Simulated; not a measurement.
# A barrier at the coupled-cluster level

Start structure (CH$_{2}$ClFI (charge -1), singlet), relaxed at PBE0-D4/def2-TZVPD:

```
6
angstrom
I -0.4790 -2.1941 0.8347
C -0.1302 -0.2939 -0.1968
F -0.4538 -0.4417 -1.5036
Cl 0.8988 2.5405 0.6432
H 0.9211 -0.0568 -0.0681
H -0.7569 0.4460 0.2907
```

The step: [CH₂FI ([F][CH2][I]) + Cl]⁻ → [CH₂ClF ([F][CH2][Cl]) + I]⁻; bonds formed: C2–Cl4; bonds broken: I1–C2. Basis: def2-TZVPPD and def2-QZVPPD; cores frozen in the correlated methods. Filled d shells of the heavier atoms are correlated. Core potentials replace the inner electrons of the atoms past krypton. The def2 sets are not built for correlating such inner shells, so the correlated values are less sure here. Extrapolation: Hartree–Fock as exp(−7.88 √X), correlation as X^−2.97. Energies below are by CCSD(T) at an estimated basis limit (MP2 extrapolated from triple and quadruple zeta, plus CCSD(T) − MP2 in triple zeta).

Problem. What are the electronic barrier and the energy of the step, from the start structure to the end structure? (An estimate is asked for; the value comes from the calculation.)

Solution. The calculation gives: Barrier 0.369 eV; step energy -0.587 eV (downhill); reverse barrier, their difference, 0.955 eV. Barrier and step energy count from the start structure, the reverse barrier from the end structure.

The saddle point: One imaginary mode of 330i cm⁻¹.
```csv
pair,start (Å),saddle (Å),end (Å)
C2–Cl4,3.13,2.47,1.79
I1–C2,2.19,2.61,3.66
```

Zero-point energy (harmonic, PBE0-D4): ZPE is 0.814 eV at the start and 0.807 eV at the saddle, so the barrier goes from 0.369 to 0.362 eV.

The T1 diagnostic stays at or below 0.015. The start structure is not quite a true minimum (one mode of 58i cm⁻¹).

Labels in which every atom is bracketed show which atoms are joined, not bond orders.

For scale, one of the runs: CCSD(T)/def2-TZVPPD, 221 basis functions (an equivalent command: `dft run in.yaml --threads 4`). Time: 62 s of wall clock on 4 CPU threads; the host was shared. Peak host memory: 2.6 GiB.
